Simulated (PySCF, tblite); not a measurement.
Isomers of C3H4ClOSi (doublet state), one GFN2-xTB conformer each. Single-point energies are computed at B3LYP/pcH-1 (PySCF, gas phase, no added dispersion term), electronic only. GFN2-xTB treats the open shell by occupation alone, and not every SCF solution was tested for stability.

| SMILES | GFN2-xTB relative energy (kcal/mol) |
| --- | --- |
| O=C/C(Cl)=C\[SiH2] | 0.0 |
| C=C(Cl)C(=O)[SiH2] | 0.5 |
| [H]/[C]=C(/Cl)C(=O)[SiH3] | 31.7 |
| O=C/C(Cl)=[C]\[SiH3] | 24.8 |

Conformers: `[O:1]=[CH:2]/[C:3]([Cl:4])=[CH:5]\[SiH2:6]` (doublet state) with O1–C2–C3–Cl4 0°, C3–C5–Si6–H 0° and 180°; `[CH2:1]=[C:2]([Cl:3])[C:4](=[O:5])[SiH2:6]` (doublet state) with C1–C2–C4–O5 0°; `[H]/[C:1]=[C:2](/[Cl:3])[C:4](=[O:5])[SiH3:6]` (doublet state) with C1–C2–C4–O5 0°; `[O:1]=[CH:2]/[C:3]([Cl:4])=[C:5]\[SiH3:6]` (doublet state) with O1–C2–C3–Cl4 180°.

Q: What does B3LYP/pcH-1 give for the same structures?

A: 
| SMILES | B3LYP/pcH-1 E (Eh) | B3LYP/pcH-1 (kcal/mol) | GFN2-xTB (kcal/mol) | point group |
| --- | --- | --- | --- | --- |
| O=C/C(Cl)=C\[SiH2] | -941.58080 | 0.0 | 0.0 | Cs |
| C=C(Cl)C(=O)[SiH2] | -941.57461 | 3.9 | 0.5 | Cs |
| O=C/C(Cl)=[C]\[SiH3] | -941.55655 | 15.2 | 24.8 | Cs |
| [H]/[C]=C(/Cl)C(=O)[SiH3] | -941.53065 | 31.5 | 31.7 | Cs |

Both levels put the same isomer lowest; measured from each level's own lowest isomer, the values differ by up to 9.6 kcal/mol (O=C/C(Cl)=[C]\[SiH3]: 24.8 against 15.2). Neighbours under 5.0 kcal/mol apart (O=C/C(Cl)=C\[SiH2] and C=C(Cl)C(=O)[SiH2]) can change places with a better method, another conformer or zero-point energy.

Q: What happens when harmonic zero-point energies from GFN2-xTB frequencies are added?

A: 
```json
{"SMILES": "O=C/C(Cl)=C\\[SiH2]", "ZPE (kcal/mol)": "34.7", "electronic (kcal/mol)": "0.0", "with ZPE (kcal/mol)": "0.0"}
{"SMILES": "C=C(Cl)C(=O)[SiH2]", "ZPE (kcal/mol)": "35.0", "electronic (kcal/mol)": "3.9", "with ZPE (kcal/mol)": "4.1"}
{"SMILES": "O=C/C(Cl)=[C]\\[SiH3]", "ZPE (kcal/mol)": "32.5", "electronic (kcal/mol)": "15.2", "with ZPE (kcal/mol)": "13.0"}
{"SMILES": "[H]/[C]=C(/Cl)C(=O)[SiH3]", "ZPE (kcal/mol)": "32.4", "electronic (kcal/mol)": "31.5", "with ZPE (kcal/mol)": "29.1"}
```

The zero-point energies span 2.6 kcal/mol. The order is unchanged.

Q: As an exercise, what shares would exp(−E/RT) give at 500 K from these electronic energies alone (no entropy, no degeneracies)?

A: RT = 0.994 kcal/mol: O=C/C(Cl)=C\[SiH2] 98.0 %, C=C(Cl)C(=O)[SiH2] 2.0 %, O=C/C(Cl)=[C]\[SiH3] under 0.1 %, [H]/[C]=C(/Cl)C(=O)[SiH3] under 0.1 %.

Wall time of the runs with 10 atoms in the input: PySCF (4 runs), 38 to 69 s each. They ran on one thread of various Arm Neoverse processors. The times give a sense of scale. The hosts were shared with other jobs, which can slow a run.
